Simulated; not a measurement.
Tm9+, configuration [Kr] 4d9 4f8 5s2 5p5 (not the ground configuration).

Calculated with a radial shooting solver on a logarithmic mesh with Libxc functionals: scalar-relativistic Kohn-Sham, LDA (Slater exchange, Perdew-Wang correlation), spin-polarised, spherical densities, finite nucleus; open shells are filled with parallel spins first (spin-orbit coupling, left out, can overturn this in heavy ions); Fermi nuclear charge, rms radius 5.2256 fm.

Energy parts (eV):
part                      energy
total                 -368082.27
kinetic                400005.67
electron-nucleus      -893571.07
Hartree                132810.94
exchange-correlation    -7327.81

Orbitals (lengths in bohr, moments of r in powers of bohr; <r^-3> diverges for s and p1/2; r(max) is where P^2 peaks; r(90%) holds 90 % of the orbital's charge):
| orbital | occ. | eigenvalue (eV) | <r^4> | r(90%) | <r^-3> | r(max) |
|---|---|---|---|---|---|---|
| 1s up | 1 | -59417.16 | 8.100e-07 | 0.0363 | - | 0.01263 |
| 1s down | 1 | -59417.00 | 8.099e-07 | 0.0363 | - | 0.01263 |
| 2s up | 1 | -10191.54 | 0.0001252 | 0.132 | - | 0.07196 |
| 2s down | 1 | -10190.62 | 0.0001252 | 0.132 | - | 0.07196 |
| 2p up | 3 | -9026.611 | 0.00009556 | 0.123 | 15110 | 0.05856 |
| 2p down | 3 | -9025.822 | 0.00009553 | 0.123 | 15110 | 0.05856 |
| 3s up | 1 | -2446.617 | 0.004714 | 0.324 | - | 0.2035 |
| 3s down | 1 | -2442.365 | 0.004696 | 0.324 | - | 0.2034 |
| 3p up | 3 | -2093.777 | 0.004985 | 0.330 | 3273 | 0.2004 |
| 3p down | 3 | -2089.509 | 0.004961 | 0.329 | 3281 | 0.2002 |
| 3d up | 5 | -1656.621 | 0.003895 | 0.311 | 432.5 | 0.1633 |
| 3d down | 5 | -1653.036 | 0.003869 | 0.310 | 433.6 | 0.1631 |
| 4s up | 1 | -636.5526 | 0.1077 | 0.705 | - | 0.4623 |
| 4s down | 1 | -627.9922 | 0.1082 | 0.706 | - | 0.4622 |
| 4p up | 3 | -518.6732 | 0.1385 | 0.753 | 774.9 | 0.4823 |
| 4p down | 3 | -510.3288 | 0.1397 | 0.754 | 771.2 | 0.4823 |
| 4d up | 5 | -361.9129 | 0.1939 | 0.822 | 88.85 | 0.4941 |
| 4d down | 4 | -353.8081 | 0.1974 | 0.825 | 88.16 | 0.4944 |
| 5s up | 1 | -204.8076 | 2.246 | 1.51 | - | 1.004 |
| 5s down | 1 | -200.7573 | 2.332 | 1.52 | - | 1.011 |
| 4f up | 7 | -186.9941 | 0.3765 | 0.968 | 15.92 | 0.4647 |
| 4f down | 1 | -179.1792 | 0.4048 | 0.985 | 15.68 | 0.4663 |
| 5p up | 3 | -169.4131 | 3.327 | 1.66 | 163.4 | 1.098 |
| 5p down | 2 | -165.9834 | 3.480 | 1.68 | 158.1 | 1.107 |

The highest occupied level is 5p down at -165.98 eV. Summed over all electrons, <r^2> = 20.39 bohr^2, which gives a Langevin (diamagnetic) susceptibility term of -16.2 x 10^-6 cm^3/mol. The electron density at the nucleus is 9.987e+05 e/bohr^3 (large components only). The density falls to 0.001 e/bohr^3 at r = 2.48 bohr. The spin density at the nucleus is -4.82 e/bohr^3 (1s -1.61, 2s -5.46, 3s -25.79, 4s 9.92, 5s 18.12).

Cost: the run behind this took 0.31 s of wall time on one thread (processor not recorded).
